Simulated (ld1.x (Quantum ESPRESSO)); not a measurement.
**Pseudopotential generation for chromium: TM, PBEsol, scalar-relativistic.**

The input file (ld1.x (Quantum ESPRESSO) 7.5):

```
&input
   title='Cr', zed=24., rel=1, dft='PBESOL', iswitch=3,
   config='[Ar] 3d5 4s1 4p0',
   nld=3, rlderiv=4.35, eminld=-2.0, emaxld=5.0, deld=0.02
 /
 &inputp
   pseudotype=2, tm=.true., lloc=-1, rcloc=3.15,
   nlcc=.false.,
   file_pseudopw='Cr.UPF', file_wfcaegen='ae.wfc', file_wfcncgen='nc.wfc', file_beta='beta', file_chi='chi'
 /
3
4S  1  0   1.00   0.00  2.60  2.60  0.0
4P  2  1   0.00   0.00  4.00  4.00  0.0
3D  3  2   5.00   0.00  2.05  2.05  0.0
 &test
   configts(1)='3d5 4s1 4p0'
 /
```

Command:

```bash
ld1.x < Cr.in > Cr.out
```

The program printed (shortened: banner, matrices, multipoles, cross overlaps and the repeated all-electron block are left out):

```
Program LD1 v.7.5
     --------------------------- All-electron run ----------------------------

     Cr
     scalar relativistic calculation

     atomic number is 24.00
     dft =PBESOL   lsd =0 sic =0 latt =0  beta=0.20 tr2=1.0E-14
     Exchange-correlation= PBESOL
                           (   1   4  10   8   0   0   0)
     mesh =1183 r(mesh) =  99.18097 a.u. xmin = -7.00 dx = 0.01250
     1 Ry =  13.60569312 eV, c = 137.03599908

     n l     nl                  e(Ry)          e(Ha)          e(eV)
     1 0     1S 1( 2.00)      -431.7567      -215.8784     -5874.3496
     2 0     2S 1( 2.00)       -48.9749       -24.4874      -666.3373
     2 1     2P 1( 6.00)       -41.1803       -20.5902      -560.2872
     3 0     3S 1( 2.00)        -5.4221        -2.7110       -73.7710
     3 1     3P 1( 6.00)        -3.3322        -1.6661       -45.3368
     3 2     3D 1( 5.00)        -0.2152        -0.1076        -2.9284
     4 0     4S 1( 1.00)        -0.2951        -0.1476        -4.0155
     4 1     4P 1( 0.00)        -0.0701        -0.0351        -0.9541

     final scf error:  1.2E-15 reached in  32 iterations

     Etot =   -2098.907094 Ry,   -1049.453547 Ha,  -28557.085811 eV

     Ekin =    2119.885858 Ry,    1059.942929 Ha,   28842.516434 eV
     Encl =   -5011.254271 Ry,   -2505.627136 Ha,  -68181.587773 eV
     Eh   =     887.483924 Ry,     443.741962 Ha,   12074.833926 eV
     Exc  =     -95.022605 Ry,     -47.511302 Ha,   -1292.848398 eV

     normalization and overlap integrals

     s(1S/1S) =  1.000000  <r> =   0.0636  <r2> =    0.0054  r(max) =   0.0417
     s(2S/2S) =  1.000000  <r> =   0.2934  <r2> =    0.1017  r(max) =   0.2428
     s(2P/2P) =  1.000000  <r> =   0.2600  <r2> =    0.0832  r(max) =   0.1988
     s(3S/3S) =  1.000000  <r> =   0.9027  <r2> =    0.9420  r(max) =   0.7764
     s(3P/3P) =  1.000000  <r> =   0.9667  <r2> =    1.1055  r(max) =   0.7961
     s(3D/3D) =  1.000000  <r> =   1.5149  <r2> =    3.3146  r(max) =   0.8369
     s(4S/4S) =  1.000000  <r> =   3.4161  <r2> =   13.6160  r(max) =   2.7441
     s(4P/4P) =  1.000000  <r> =   5.1972  <r2> =   32.6634  r(max) =   3.8940

     ------------------------ End of All-electron run ------------------------

     --------------------- Generating NC pseudopotential ---------------------

      Generating local potential from pseudized AE potential:
      Matching radius rcloc =   3.1500

      Local pseudo, rcloc= 3.149 Estimated cut-off energy=     2.42 Ry

      Wfc   4S  rcut= 2.578  Using Troullier-Martins method

      Wfc   4P  rcut= 4.043  Using Troullier-Martins method

      Wfc   3D  rcut= 2.058  Using Troullier-Martins method

     ------------------- End of pseudopotential generation -------------------

     Computing logarithmic derivative in   4.33064
     Message from routine run_pseudo:
     Warning: convergence not achieved
     Computing logarithmic derivative in   4.33064
     Computing the partial wave expansion
     R is outside the sphere for l=    0 j= 0.00
     R is outside the sphere for l=    1 j= 0.00
     R is outside the sphere for l=    2 j= 0.00

     ---------------------- Testing the pseudopotential ----------------------

     Cr
     scalar relativistic calculation

     atomic number is 24.00   valence charge is  6.00
     dft =PBESOL   lsd =0 sic =0 latt =0  beta=0.20 tr2=1.0E-14
     mesh =1183 r(mesh) =  99.18097 xmin = -7.00 dx = 0.01250

     n l     nl             e AE (Ry)        e PS (Ry)    De AE-PS (Ry)
     3 2     3D   1( 5.00)       -0.21523       -0.21523        0.00000
     1 0     4S   1( 1.00)       -0.29513       -0.29513        0.00000
     2 1     4P   1( 0.00)       -0.07013       -0.07013        0.00000

     eps = 3.4E-12  iter =201

     Etot =   -2098.907094 Ry,   -1049.453547 Ha,  -28557.085811 eV
     Etotps =   -18.679338 Ry,      -9.339669 Ha,    -254.145344 eV

     Ekin =      33.137765 Ry,      16.568882 Ha,     450.862258 eV
     Encl =     -39.943176 Ry,     -19.971588 Ha,    -543.454589 eV
     Ehrt =      18.687802 Ry,       9.343901 Ha,     254.260503 eV
     Ecxc =      -4.593030 Ry,      -2.296515 Ha,     -62.491358 eV
     Epseu=     -25.968700 Ry,     -12.984350 Ha,    -353.322157 eV

     ---------------------- End of pseudopotential test ----------------------
```

Generation and configuration tests took about 5 s on one core of a shared server CPU.
